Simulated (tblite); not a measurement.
C₃H₁₄NPSi₃.
SMILES with atom numbers: `[PH2:1][Si@H:2]1[CH2:3][CH2:4][CH2:5][SiH2:6][NH:7][SiH2:8]1` (hydrogens: H9, H10 on P1; H11 on Si2; H12, H13 on C3; H14, H15 on C4; H16, H17 on C5; H18, H19 on Si6; H20 on N7; H21, H22 on Si8)

Cartesian coordinates in Å at the GFN2-xTB level; atoms count from 1:
```
atom  x, y, z in Å
P1     3.359    0.026   -1.450
Si2    1.212    0.339   -0.825
C3     0.471   -1.427   -0.813
C4    -1.051   -1.508   -0.893
C5    -1.778   -1.080    0.385
Si6   -2.077    0.781    0.642
N7    -0.746    1.530    1.469
Si8    0.962    1.476    1.182
H9     3.820   -0.299   -0.189
H10    3.712    1.351   -1.289
H11    0.643    1.026   -2.008
H12    0.888   -1.972   -1.665
H13    0.805   -1.964    0.080
H14   -1.403   -0.909   -1.736
H15   -1.320   -2.548   -1.106
H16   -1.254   -1.500    1.245
H17   -2.762   -1.553    0.374
H18   -3.232    0.981    1.526
H19   -2.305    1.429   -0.656
H20   -1.024    2.153    2.210
H21    1.461    2.863    1.176
H22    1.608    0.825    2.341
```

Method: GFN2-xTB as coded in tblite; computed harmonic values from a numerical Hessian at the method's own geometry, unscaled. Against measured fundamentals such values can be off by several per cent, at times by over 20. Modes of hydrogen on phosphorus and silicon can be 10 to 20 % off. One conformer, not necessarily the lowest.

Harmonic wavenumbers (cm⁻¹): 32.7, 47.0, 82.4, 98.9, 106.3, 133.7, 155.4, 215.3, 267.5, 272.4, 327.2, 380.1, 413.3, 425.0, 495.2, 497.9, 563.4, 566.7, 599.0, 604.2, 621.8, 647.2, 669.9, 697.8, 709.3, 721.4, 733.6, 774.0, 794.1, 812.0, 828.1, 945.7, 982.9, 998.0, 1062.5, 1134.1, 1158.6, 1194.6, 1200.6, 1226.6, 1300.0, 1314.4, 1354.8, 1468.0, 1481.5, 1508.8, 2076.8, 2109.6, 2157.9, 2197.1, 2220.3, 2304.3, 2398.0, 2925.6, 2935.8, 2953.5, 2961.3, 2975.0, 2979.4, 3477.2.

A = 1504, B = 663.5, C = 496.1 MHz; mass 179.017 u (most abundant isotopes); point group C1, symmetry number 1.

What is the zero-point energy?

Half the sum of the wavenumbers: 34648 cm⁻¹ = 414.48 kJ/mol.

What is S at 298.15 K and 1 bar for an ideal gas of classical rigid rotors and harmonic oscillators?

Translation 173.55, rotation 129.09, vibration 180.44: S = 483.1 J/(mol K).

And Cp and H(298.15 K) − H(0)?

Cp = 215.64 J/(mol K), of which vibrations give 182.38 (their classical limit is 60 R = 498.9); H(298.15 K) − H(0) = 37.67 kJ/mol without the zero-point energy, 27.75 from vibrations.

Which modes carry the vibrational entropy at 298.15 K?

32.7 cm⁻¹: 23.68; 47.0 cm⁻¹: 20.67; 82.4 cm⁻¹: 16.04; 98.9 cm⁻¹: 14.54; 106.3 cm⁻¹: 13.96; 133.7 cm⁻¹: 12.10 J/(mol K); the other 54 give 79.46 together.

Blend soft modes into free rotors: weight 1/[1 + (100 cm⁻¹/ν̃)⁴] for the oscillator and the rest for a rotor with moment μB/(μ + B), μ = h/(8π²ν), B = 10⁻⁴⁴ kg m². What vibrational entropy results?

163.24 J/(mol K) in place of 180.44, which changes −T·S at 298.15 K by +5.13 kJ/mol.

What must be added to the electronic energy to get the Gibbs energy at 298.15 K and 1 bar?

ZPE + [H(298.15 K) − H(0)] − T·S = 414.48 + 37.67 − 144.03 = 308.12 kJ/mol.

Hindered rotation and anharmonicity are outside this model. Other conformers, if any are populated, would add a mixing term that is left out. The structure is chiral; the term R ln 2 for an equal mix with its mirror image is left out.

Time: 2.6 s. Hardware: Arm Neoverse N1, one thread, shared host with 64 logical CPUs at a one-minute load of 62. This covers the Hessian and the dipole derivatives.
